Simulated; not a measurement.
`[Cl][Ti]([Cl])([Cl])[c]1ccccc1` + `CC(C)[NH][Zr]([OH])([OH])[OH]` → `CC(C)[NH][Ti]([Cl])([Cl])[Cl]` + `[OH][Zr]([OH])([OH])[c]1ccccc1`  (redistribution)

Program: an electronic-structure code. Geometries: PBE0-D4/def2-TZVP. ΔE: electronic, gas phase. CBS: MP2 limit from def2 TZ/QZ plus the TZ coupled-cluster correction, frozen cores. Functionals use def2-TZVPP. B3LYP here is the variant with VWN-RPA as its local correlation; programs differ in this. HSE06 is defined as in plane-wave codes. Elements past krypton have def2 core potentials. For Ti, Zr outer-core shells are correlated without core-valence functions, which leaves a few kJ/mol of doubt a bond. Scalar relativity is left out up to krypton. One conformer a species, not always the lowest.

`[Cl][Ti]([Cl])([Cl])[c]1ccccc1`:

Cartesian coordinates in Å:
```
Cl -1.347 -3.500 -0.773
Ti -0.542 -2.326 0.879
Cl -2.030 -1.951 2.424
Cl 1.292 -3.182 1.693
C -0.074 -0.509 0.144
C 0.939 0.252 0.737
C 1.203 1.535 0.285
C 0.461 2.069 -0.760
C -0.547 1.324 -1.355
C -0.816 0.040 -0.906
H 1.528 -0.154 1.552
H 1.991 2.119 0.746
H 0.671 3.072 -1.114
H -1.124 1.742 -2.171
H -1.604 -0.533 -1.382
```

`CC(C)[NH][Zr]([OH])([OH])[OH]`:

```xyz
19

C    -2.105    1.083    0.755
C    -1.169   -0.118    0.748
C    -0.025    0.080    1.729
N    -0.637   -0.364   -0.578
Zr    1.268   -0.550   -1.291
O     2.197    1.154   -1.221
O     2.266   -1.822   -0.217
O     1.021   -1.111   -3.126
H    -2.535    1.244    1.748
H    -2.930    0.939    0.052
H    -1.563    1.985    0.459
H    -1.745   -0.995    1.084
H     0.630   -0.795    1.752
H     0.572    0.954    1.446
H    -0.401    0.247    2.741
H    -1.385   -0.446   -1.259
H     2.240    2.100   -1.114
H     3.016   -2.149    0.270
H     1.286   -1.437   -3.980
```

`CC(C)[NH][Ti]([Cl])([Cl])[Cl]`:

Z-matrix (Å, degrees):
```
Ti
Cl 1 2.187
N 1 1.831 2 105.8
Cl 1 2.198 2 111.8 3 -119.3
Cl 1 2.198 2 111.7 3 117.8
C 1 3.048 2 125.2 3 2.1
H 1 2.407 2 82.7 3 0.6
C 6 1.522 1 117.1 2 72.9
C 6 1.517 1 86.5 2 -174.4
H 6 1.099 1 121.9 2 -65.1
H 8 1.092 6 110.4 1 156.9
H 8 1.093 6 110.2 1 37.0
H 8 1.093 6 111.4 1 -83.2
H 9 1.093 6 110.9 1 -57.9
H 9 1.091 6 109.8 1 -177.0
H 9 1.091 6 111.4 1 63.2
```

`[OH][Zr]([OH])([OH])[c]1ccccc1`:

```xyz
18

O     1.477    2.657   -1.103
Zr    0.524    1.111   -1.733
O    -1.140    1.588   -2.571
O     1.613   -0.067   -2.800
C    -0.019   -0.074    0.083
C     0.485   -1.359    0.315
C     0.144   -2.081    1.451
C    -0.718   -1.531    2.388
C    -1.235   -0.259    2.185
C    -0.887    0.454    1.046
H     1.884    3.502   -0.946
H    -1.852    1.803   -3.164
H     2.224   -0.386   -3.456
H     1.161   -1.813   -0.405
H     0.550   -3.075    1.606
H    -0.987   -2.092    3.276
H    -1.911    0.175    2.914
H    -1.311    1.447    0.914
```

(1) Is it downhill or uphill in electronic energy at CCSD(T)/CBS, and by how much? (Best estimate.)

(2) What do these levels give: LDA (SPW92), revPBE-D4, B3LYP-D4, BHLYP-D4, ωB97X-V, PBE, r2SCANh, HSE06, CAM-B3LYP, HF/def2-SVP, HF/def2-QZVPP, MP2/def2-QZVPP? (An estimate is asked.)

Largest T1 diagnostic among the species: 0.022, so the coupled-cluster value is less sure than usual.

Results:

(1) Computed: Downhill: ΔE = -18.4 kJ/mol.

(2) The program gave: LDA (SPW92) -20.0, revPBE-D4 -17.0, B3LYP-D4 -15.5, BHLYP-D4 -13.3, ωB97X-V -17.4, PBE -18.4, r2SCANh -16.2, HSE06 -17.0, CAM-B3LYP -17.2, HF/def2-SVP -15.0, HF/def2-QZVPP -12.7, MP2/def2-QZVPP -20.3 kJ/mol.

In def2-TZVPP, CCSD(T) changes the Hartree–Fock value by −7.5 kJ/mol (the triples alone add −4.8 kJ/mol) and MP2 changes it by −8.6 kJ/mol. From BLYP to BHLYP (50 % exact exchange), in def2-TZVPP and without D4, ΔE moves by +3.1 kJ/mol. Leaving LDA and LC-ωPBE aside and taking each functional with its dispersion term where it has one, the values, not all of them listed here, spread over 6.7 kJ/mol, from B2PLYP to BHLYP-D4.

Wall-clock times of runs on species here (15 to 19 atoms): PBE0-D4/def2-TZVPP single point (4 runs), 3.8 to 12 s each; BHLYP-D4/def2-TZVPP single point (4 runs), 3.1 to 14 s each; LC-wPBE/def2-TZVPP single point (4 runs), 3.3 to 20 s each; B3LYP-D4/def2-TZVPP single point (4 runs), 3.8 to 16 s each; CCSD(T)/def2-TZVPP single point (4 runs), 31 to 69 s each; PBE0-D4/def2-TZVP vibrational analysis (2 runs), 3.5 to 4.6 min each. They ran on one NVIDIA H100 GPU, with 4 to 5 threads of AMD EPYC 7R13. The hosts and some GPUs were shared with other jobs. The program was a development build.
